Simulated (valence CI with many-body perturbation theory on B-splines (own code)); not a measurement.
The numbers below are computed, except where a source is named.
## Lr XXXIX: magnetic and hyperfine properties of the levels

Level of theory: relativistic CI+MBPT: five valence electrons over a frozen Dirac-Fock core [Kr] 4d10 4f14, radial functions for each j: 11 s, 11 p, 10 d, 8 f, 5 g, 2 h, with the one-electron correlation potential Σ1 (screened to all orders), the two-electron term Σ2, the three-electron term Σ3, Breit, model QED; selected single and double excitations, second order for the rest, scaled by the run's own slope (own B-spline code, finite nucleus).

The last digits are not significant, and no measured levels were compared; by estimate large intervals hold to a few tenths of a per cent, small ones and those within an open d or f shell to about a per cent. Among the levels kept, up to 250 cm⁻¹ of a level comes from second order outside the variational space, and about a tenth of that is noise between levels of different J, which matters for small intervals. The list stops below the first excitations out of the core.

A/g_I is the dipole constant over the nuclear g factor μ/I (μ in nuclear magnetons, uniformly magnetised nucleus), B/Q the quadrupole constant per barn. Both hold the static response of the core; the bare values leave it out. Large factors of s and p1/2 electrons are usually good to 5 to 10 %; those of open d and f shells near neutrality can be off by tens of per cent, and small factors of p3/2, d and f electrons come from cancelling terms and can be off by a factor of two or in sign, in half-filled shells by more. B is blank for J = 1/2, where it vanishes, and for nearly pure S terms. Energies count from the lowest level.

Levels are named by their leading jj configuration (3d3/2^4 stands for four electrons in 3d with j = 3/2), which in mixed levels can hold well under half, so a name can repeat and another be missing.

```json
{"Level": "(5s^2 5p1/2^2 5p3/2) J=3/2", "E (cm⁻¹)": "0", "g": "1.345", "A/g_I (MHz)": "51800", "A/g_I bare": "47600", "B/Q (MHz/b)": "121000", "B/Q bare": "115000"}
{"Level": "(5s^2 5p1/2^2 5d3/2) J=3/2", "E (cm⁻¹)": "1126900", "g": "0.789", "A/g_I (MHz)": "26800", "A/g_I bare": "25500", "B/Q (MHz/b)": "21700", "B/Q bare": "19600"}
{"Level": "(5s^2 5p1/2 5p3/2^2) J=3/2", "E (cm⁻¹)": "1173700", "g": "1.463", "A/g_I (MHz)": "-162000", "A/g_I bare": "-159000", "B/Q (MHz/b)": "9630", "B/Q bare": "9240"}
{"Level": "(5s^2 5p1/2 5p3/2^2) J=5/2", "E (cm⁻¹)": "1205500", "g": "1.196", "A/g_I (MHz)": "268000", "A/g_I bare": "256000", "B/Q (MHz/b)": "51.4", "B/Q bare": "86.5"}
{"Level": "(5s^2 5p1/2 5p3/2^2) J=1/2", "E (cm⁻¹)": "1247900", "g": "0.660", "A/g_I (MHz)": "1130000", "A/g_I bare": "1090000", "B/Q (MHz/b)": "", "B/Q bare": ""}
{"Level": "(5s^2 5p1/2^2 5d5/2) J=5/2", "E (cm⁻¹)": "1381500", "g": "1.203", "A/g_I (MHz)": "11700", "A/g_I bare": "11000", "B/Q (MHz/b)": "13300", "B/Q bare": "11100"}
{"Level": "(5s 5p1/2^2 5p3/2^2) J=5/2", "E (cm⁻¹)": "1912300", "g": "1.470", "A/g_I (MHz)": "632000", "A/g_I bare": "606000", "B/Q (MHz/b)": "26900", "B/Q bare": "25900"}
{"Level": "(5s 5p1/2^2 5p3/2^2) J=1/2", "E (cm⁻¹)": "2003500", "g": "2.049", "A/g_I (MHz)": "2930000", "A/g_I bare": "2820000", "B/Q (MHz/b)": "", "B/Q bare": ""}
{"Level": "(5s 5p1/2^2 5p3/2^2) J=3/2", "E (cm⁻¹)": "2011100", "g": "1.185", "A/g_I (MHz)": "-513000", "A/g_I bare": "-497000", "B/Q (MHz/b)": "-19300", "B/Q bare": "-18600"}
```

Run time: the run behind this took 1.9 min of wall time on one thread of Arm Neoverse V2. The host was shared, so the time is rough.
